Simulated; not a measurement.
The numbers below are computed, except where a source is named.
All-electron atom: Md3+ in [Rn] 5f11 7p1 (not the ground configuration).

Code: a radial shooting solver on a logarithmic mesh with Libxc functionals. Model: Dirac Kohn-Sham, PBE, spin-unpolarised, spherical densities, finite nucleus; open shells are shared between the two j in proportion to 2j + 1; Fermi nuclear charge, rms radius 5.89 fm (estimated from 0.836 A^(1/3) + 0.57 fm).

Energy parts (eV):
part                       energy
total                  -974402.91
kinetic                1263205.18
electron-nucleus      -2576851.85
Hartree                 354765.93
exchange-correlation    -15522.17

Orbitals (lengths in bohr, moments of r in powers of bohr; r(90%) holds 90 % of the orbital's charge):
1s1/2: occ. 2; eigenvalue (eV) -145804.4; <r^4> 1.174e-07; r(90%) 0.0221; <r^2> 0.0001990; small-component weight 1.59e-01
2s1/2: occ. 2; eigenvalue (eV) -28280.98; <r^4> 0.00001510; r(90%) 0.0777; <r^2> 0.002882; small-component weight 3.82e-02
2p1/2: occ. 2; eigenvalue (eV) -27407.72; <r^4> 8.325e-06; r(90%) 0.0666; <r^2> 0.001934; small-component weight 3.85e-02
2p3/2: occ. 4; eigenvalue (eV) -21249.60; <r^4> 0.00001881; r(90%) 0.0819; <r^2> 0.003089; small-component weight 3.11e-02
3s1/2: occ. 2; eigenvalue (eV) -7373.218; <r^4> 0.0005366; r(90%) 0.189; <r^2> 0.01874; small-component weight 1.33e-02
3p1/2: occ. 2; eigenvalue (eV) -6962.924; <r^4> 0.0004450; r(90%) 0.181; <r^2> 0.01663; small-component weight 1.33e-02
3p3/2: occ. 4; eigenvalue (eV) -5509.771; <r^4> 0.0008031; r(90%) 0.209; <r^2> 0.02264; small-component weight 1.11e-02
3d3/2: occ. 4; eigenvalue (eV) -4864.008; <r^4> 0.0004956; r(90%) 0.186; <r^2> 0.01678; small-component weight 1.10e-02
3d5/2: occ. 6; eigenvalue (eV) -4587.015; <r^4> 0.0005824; r(90%) 0.194; <r^2> 0.01835; small-component weight 1.05e-02
4s1/2: occ. 2; eigenvalue (eV) -2004.283; <r^4> 0.01041; r(90%) 0.393; <r^2> 0.08529; small-component weight 5.00e-03
4p1/2: occ. 2; eigenvalue (eV) -1811.825; <r^4> 0.01031; r(90%) 0.393; <r^2> 0.08393; small-component weight 4.91e-03
4p3/2: occ. 4; eigenvalue (eV) -1415.554; <r^4> 0.01735; r(90%) 0.448; <r^2> 0.1094; small-component weight 4.07e-03
4d3/2: occ. 4; eigenvalue (eV) -1111.941; <r^4> 0.01725; r(90%) 0.449; <r^2> 0.1062; small-component weight 3.85e-03
4d5/2: occ. 6; eigenvalue (eV) -1041.995; <r^4> 0.01976; r(90%) 0.464; <r^2> 0.1139; small-component weight 3.66e-03
4f5/2: occ. 6; eigenvalue (eV) -641.9550; <r^4> 0.01814; r(90%) 0.456; <r^2> 0.1024; small-component weight 3.31e-03
4f7/2: occ. 8; eigenvalue (eV) -622.4054; <r^4> 0.01934; r(90%) 0.463; <r^2> 0.1060; small-component weight 3.24e-03
5s1/2: occ. 2; eigenvalue (eV) -492.5154; <r^4> 0.1675; r(90%) 0.784; <r^2> 0.3465; small-component weight 1.75e-03
5p1/2: occ. 2; eigenvalue (eV) -412.2473; <r^4> 0.1919; r(90%) 0.813; <r^2> 0.3678; small-component weight 1.65e-03
5p3/2: occ. 4; eigenvalue (eV) -308.5455; <r^4> 0.3266; r(90%) 0.928; <r^2> 0.4795; small-component weight 1.33e-03
5d3/2: occ. 4; eigenvalue (eV) -190.8730; <r^4> 0.4927; r(90%) 1.03; <r^2> 0.5744; small-component weight 1.11e-03
5d5/2: occ. 6; eigenvalue (eV) -175.4992; <r^4> 0.5741; r(90%) 1.07; <r^2> 0.6193; small-component weight 1.04e-03
6s1/2: occ. 2; eigenvalue (eV) -98.8170; <r^4> 3.729; r(90%) 1.71; <r^2> 1.619; small-component weight 4.44e-04
6p1/2: occ. 2; eigenvalue (eV) -73.8969; <r^4> 5.595; r(90%) 1.89; <r^2> 1.957; small-component weight 3.66e-04
6p3/2: occ. 4; eigenvalue (eV) -56.2233; <r^4> 10.78; r(90%) 2.23; <r^2> 2.711; small-component weight 2.63e-04
5f5/2: occ. 4.71429; eigenvalue (eV) -45.3386; <r^4> 2.601; r(90%) 1.55; <r^2> 1.169; small-component weight 6.03e-04
5f7/2: occ. 6.28571; eigenvalue (eV) -42.9524; <r^4> 2.934; r(90%) 1.59; <r^2> 1.236; small-component weight 5.75e-04
7p1/2: occ. 0.333333; eigenvalue (eV) -21.9643; <r^4> 185.6; r(90%) 4.55; <r^2> 11.48; small-component weight 6.70e-05
7p3/2: occ. 0.666667; eigenvalue (eV) -19.0956; <r^4> 301.2; r(90%) 5.13; <r^2> 14.74; small-component weight 5.45e-05

The highest occupied level is 7p3/2 at -19.096 eV. The density falls to 0.001 e/bohr^3 at r = 4.35 bohr. Summed over all electrons, <r^2> = 57.99 bohr^2, which gives a Langevin (diamagnetic) susceptibility term of -45.9 x 10^-6 cm^3/mol. The electron density at the nucleus is 1.328e+07 e/bohr^3.

Time and hardware: the calculation behind this took 0.22 s of wall time on one thread (processor not recorded).
